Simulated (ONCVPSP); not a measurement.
## Cutoff test, curium, ONCV

curium (Cm), optimised norm-conserving Vanderbilt (ONCV), made with ONCVPSP 4.0.1 (PBE, scalar-relativistic). Core [Xe] 4f14 5d10, reference 5f7 6s2 6p6 6d1 7s1 (charge +1). Waves: 6s+7s: rc 2.20 bohr, ncon 4, nbas 7, qcut 6.8 1/bohr, 2 projectors; 6p: rc 2.05 bohr, ncon 4, nbas 9, qcut 7.7 1/bohr, 2 projectors, debl 4 Ha; 6d: rc 3.45 bohr, ncon 4, nbas 8, qcut 5.1 1/bohr, 2 projectors, debl 3.5 Ha; 5f: rc 1.20 bohr, ncon 3, nbas 7, qcut 10.7 1/bohr, 2 projectors, debl 1.9 Ha. Local part: polynomial inside 1.05 bohr (lpopt 5, dvloc0 0 Ha). Core correction: Teter function, fcfact 2.75, rcfact 1.6.

Task: For each optimised wave give the share of its norm inside rc, the residual kinetic energy above qcut (Ha) and the cutoffs (Ha) for errors of 10, 1, 0.1 and 0.01 mHa per electron.

Result:

| wave | norm inside rc | residual KE | 10 mHa | 1 mHa | 0.1 mHa | 0.01 mHa |
| --- | --- | --- | --- | --- | --- | --- |
| 6s | 0.963 | 1.3e-07 | 10.7 | 14.0 | 16.6 | 18.9 |
| 7s | 0.094 | 8.3e-08 | 9.1 | 13.2 | 16.4 | 19.0 |
| 6p | 0.774 | 2.0e-08 | 13.2 | 17.7 | 21.2 | 24.1 |
| p projector 2 | 0.087 | 2.6e-07 | 14.6 | 19.4 | 23.0 | 25.9 |
| 6d | 0.752 | 1.9e-09 | 4.4 | 6.2 | 7.8 | 9.1 |
| d projector 2 | 0.178 | 3.4e-06 | 6.8 | 9.5 | 11.0 | 12.1 |
| 5f | 0.574 | 4.6e-04 | 46.1 | 54.1 | 137.5 | 255.8 |
| f projector 2 | 0.117 | 3.5e-04 | 44.6 | 53.5 | 73.0 | 145.3 |

The occupied waves need 54 Ha and 138 Ha for 1 and 0.1 mHa. Note: ghosts flagged at negative energy: s at -363.0 eV, p at -94.5 eV; GHOST(+) flagged for d at 67.2 eV. A true bound ghost makes a file unfit for plane-wave use.

Run time: the ONCVPSP run behind this needed 5.4 s of wall time on one thread (processor not recorded).
